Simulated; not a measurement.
All-electron atom: Bk I in [Rn] 5f9 7s2.

Calculated with a radial shooting solver on a logarithmic mesh with Libxc functionals: scalar-relativistic Kohn-Sham, PBE, spin-unpolarised, spherical densities, finite nucleus; Fermi nuclear charge, rms radius 5.82 fm (estimated from 0.836 A^(1/3) + 0.57 fm).

Energy parts (hartree):
| part | energy |
|---|---|
| total | -32048.1188 |
| kinetic | 38540.8502 |
| electron-nucleus | -81911.7303 |
| Hartree | 11842.5803 |
| exchange-correlation | -519.8190 |

Orbitals (lengths in bohr, moments of r in powers of bohr; <r^-3> diverges for s and p1/2; r(90%) holds 90 % of the orbital's charge):
| orbital | occ. | eigenvalue (hartree) | <1/r> | <r^-3> | r(90%) | <r> |
|---|---|---|---|---|---|---|
| 1s | 2 | -4853.051 | 135.3 | - | 0.0235 | 0.01260 |
| 2s | 2 | -926.3408 | 31.93 | - | 0.0828 | 0.05284 |
| 2p | 6 | -754.8536 | 25.86 | 59690 | 0.0819 | 0.04999 |
| 3s | 2 | -237.8209 | 11.71 | - | 0.201 | 0.1365 |
| 3p | 6 | -190.7907 | 10.02 | 14780 | 0.212 | 0.1419 |
| 3d | 10 | -153.1709 | 9.236 | 1561 | 0.200 | 0.1295 |
| 4s | 2 | -62.41519 | 5.128 | - | 0.420 | 0.2939 |
| 4p | 6 | -47.08000 | 4.448 | 3998 | 0.460 | 0.3188 |
| 4d | 10 | -32.76315 | 4.016 | 389.0 | 0.487 | 0.3298 |
| 4f | 14 | -18.01083 | 3.677 | 88.88 | 0.495 | 0.3214 |
| 5s | 2 | -14.13820 | 2.354 | - | 0.847 | 0.6013 |
| 5p | 6 | -9.27563 | 2.013 | 1003 | 0.965 | 0.6797 |
| 5d | 10 | -4.46230 | 1.685 | 81.13 | 1.15 | 0.7892 |
| 6s | 2 | -1.99452 | 0.9954 | - | 1.89 | 1.330 |
| 6p | 6 | -0.87305 | 0.7662 | 148.6 | 2.45 | 1.686 |
| 7s | 2 | -0.14443 | 0.3124 | - | 5.92 | 3.991 |
| 5f | 9 | -0.13237 | 1.093 | 8.761 | 2.04 | 1.249 |
| 6d | 0 | -0.03333 | 0.3511 | 2.731 | 6.62 | 3.887 |
| 7p | 0 | -0.03299 | 0.1932 | 6.434 | 9.75 | 6.401 |

The highest occupied level is 5f at -3.602 eV. The electron density at the nucleus is 1.055e+07 e/bohr^3 (large components only).

Time and hardware: the run behind this needed 0.22 s of wall time on one thread (processor not recorded).
